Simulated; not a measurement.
Isoelectronic series with 3 electrons, each ion in its NIST ground configuration. Method: Dirac Kohn-Sham, BLYP, spin-unpolarised, spherical densities, finite nucleus; Fermi nuclear charge, rms radius of each element as measured or else 0.836 A^(1/3) + 0.57 fm; computed with a radial shooting solver on a logarithmic mesh with Libxc functionals. Total energies (hartree) and mean radii <r> (bohr):

| ion | configuration | E (hartree) | 2s1/2 | 1s1/2 |
|---|---|---|---|---|
| Li | [He] 2s1 | -7.47581 | 3.885 | 0.5821 |
| O5+ | [He] 2s1 | -64.22825 | 0.8951 | 0.1980 |
| Al10+ | [He] 2s1 | -177.51774 | 0.5105 | 0.1190 |
| Ar15+ | [He] 2s1 | -347.82534 | 0.3566 | 0.08493 |
| V20+ | [He] 2s1 | -575.87657 | 0.2734 | 0.06587 |
| Ni25+ | [He] 2s1 | -862.65805 | 0.2211 | 0.05367 |
| As30+ | [He] 2s1 | -1209.43864 | 0.1852 | 0.04518 |
| Sr35+ | [He] 2s1 | -1617.80140 | 0.1588 | 0.03891 |
| Tc40+ | [He] 2s1 | -2089.67464 | 0.1387 | 0.03407 |
| Cd45+ | [He] 2s1 | -2627.38377 | 0.1227 | 0.03022 |
| I50+ | [He] 2s1 | -3233.71494 | 0.1096 | 0.02708 |
| Ce55+ | [He] 2s1 | -3911.9864 | 0.09876 | 0.02445 |
| Eu60+ | [He] 2s1 | -4666.1244 | 0.08954 | 0.02221 |
| Er65+ | [He] 2s1 | -5500.8754 | 0.08159 | 0.02027 |
| Ta70+ | [He] 2s1 | -6421.8924 | 0.07464 | 0.01858 |
| Pt75+ | [He] 2s1 | -7435.9888 | 0.06848 | 0.01708 |
| Bi80+ | [He] 2s1 | -8551.3809 | 0.06297 | 0.01573 |
| Ra85+ | [He] 2s1 | -9777.8740 | 0.05799 | 0.01450 |
| Np90+ | [He] 2s1 | -11128.6164 | 0.05343 | 0.01338 |
| Cf95+ | [He] 2s1 | -12618.4302 | 0.04924 | 0.01235 |
| Lr100+ | [He] 2s1 | -14267.0151 | 0.04534 | 0.01138 |

Time and hardware: 21 timed runs behind this took 0.03 to 0.04 s of wall time each (median 0.03 s), on one thread (processor not recorded).
